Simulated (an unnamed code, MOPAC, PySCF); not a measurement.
Lewis adduct: BGeH5 (SMILES [BH2][GeH3]) (first 7 atoms) with H2O (SMILES O); geometry from B3LYP-D3(BJ)/def2-TZVP, rigid monomers moved along the line of their centres of mass till B1···O8 is 2.93 Å.
(charge 0, multiplicity 1):
```tsv
atom	x (Å)	y (Å)	z (Å)
B	1.2228	0.2876	0.8022
Ge	-0.6192	-0.0185	-0.1290
H	2.0332	-0.5662	0.5876
H	1.6274	1.4131	0.7644
H	-0.5644	0.0266	-1.6702
H	-1.2459	-1.3967	0.2370
H	-1.7065	1.0102	0.2943
O	1.5484	0.1015	3.7031
H	1.1773	-0.7749	3.8784
H	0.9128	0.7565	4.0239
```

Interaction energies are E(AB) − E(A) − E(B) at the monomers' geometry in the complex; basis-set methods are counterpoise corrected. Rows marked so take none.

Frozen-core correlation. Filled d and f shells under p-block atoms count as core. Rows in 3-21G, 6-31G* carry no dispersion term and start afresh at each structure (6-31G* with six Cartesian d functions); the Pople sets are all-electron and without relativity. MP2/6-31G* freezes PySCF's default core, which leaves 3d correlated. The state reached by PM6 isn't checked.

The values were computed with the unnamed code (Gaussian orbitals); MOPAC for PM6 (differences of heats of formation); PySCF for 3-21G rows, 6-31G* rows, the dispersion terms.

| level | interaction energy (meV) |
|---|---|
| PM6 | -87.0 |
| HF/3-21G (no counterpoise) | -390.3 |
| PBE-D3(BJ)/def2-TZVPPD | -254.9 |
| B3LYP-D3(BJ)/def2-TZVPPD | -223.7 |
| PBE0-D3(BJ)/def2-TZVPPD | -229.9 |
| PBE0-D4/def2-TZVPPD | -228.5 |
| MP2/6-31G* (no counterpoise) | -308.9 |
| SCS-MP2/aug-cc-pVTZ | ? |
| CCSD(T)/aug-cc-pVDZ | ? |

What belongs in the gaps?


- SCS-MP2/aug-cc-pVTZ, interaction energy (meV): -193.6
- CCSD(T)/aug-cc-pVDZ, interaction energy (meV): -206.4

The unnamed code is a program for electronic structure.
